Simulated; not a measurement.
Start from `C[SiH](S)CO` and change one atom or group to get `B[SiH](C)CO`.

PBE0-D4/def2-TZVP geometries, multiplicity 1. Each molecule was computed in one conformer, which needn't be the lowest.

| property | `C[SiH](S)CO` |
| --- | --- |
| size of the dipole moment (ωB97M-V/def2-TZVPP) / D | 2.59 |
| LUMO energy (B3LYP/def2-TZVPP) / eV | 0.07 |
| HOMO energy (PBE/def2-TZVPP) / eV | -5.92 |
| HOMO energy (PBE0/def2-TZVPP) / eV | -7.37 |
| size of the dipole moment (B3LYP/def2-TZVPP) / D | 2.58 |
| HOMO energy (B3LYP/def2-TZVPP) / eV | -7.15 |

Give the same properties after the change, and the shifts. (Estimate.)

The calculation gave: 
| property | `B[SiH](C)CO` | shift |
| --- | --- | --- |
| size of the dipole moment (ωB97M-V/def2-TZVPP) / D | 1.08 | -1.51 |
| LUMO energy (B3LYP/def2-TZVPP) / eV | -2.65 | -2.72 |
| HOMO energy (PBE/def2-TZVPP) / eV | -5.81 | 0.11 |
| HOMO energy (PBE0/def2-TZVPP) / eV | -7.28 | 0.09 |
| size of the dipole moment (B3LYP/def2-TZVPP) / D | 1.05 | -1.53 |
| HOMO energy (B3LYP/def2-TZVPP) / eV | -7.07 | 0.08 |

With PBE0 the HOMO rises by 0.09 eV and the LUMO falls by 2.81 eV, so the gap narrows by about 2.90 eV. PBE moves the HOMO by 0.11 eV and ωB97M-V by 0.03 eV. Dipoles are sizes alone; their direction can turn.

B3LYP here is the variant with VWN-RPA as its local correlation; programs differ in this.

Positive LUMOs are unbound, so they and the gaps depend on the basis.

Wall-clock times of runs on species here (13 to 14 atoms): PBE0-D4/def2-TZVPP single point (2 runs), 2.5 to 4.3 s each; B97M-V/def2-TZVPP single point, 6.5 s; wB97M-V/def2-TZVPP single point (2 runs), 9 to 16 s each; PBE0-D4/def2-TZVP relaxation (2 runs), 37 to 45 s each; PBE0-D4/def2-TZVP vibrational analysis, 2.5 min. They ran on 4 threads of AMD EPYC 9B14 or Arm Neoverse V1. The hosts were shared with other jobs. The program was a development build.
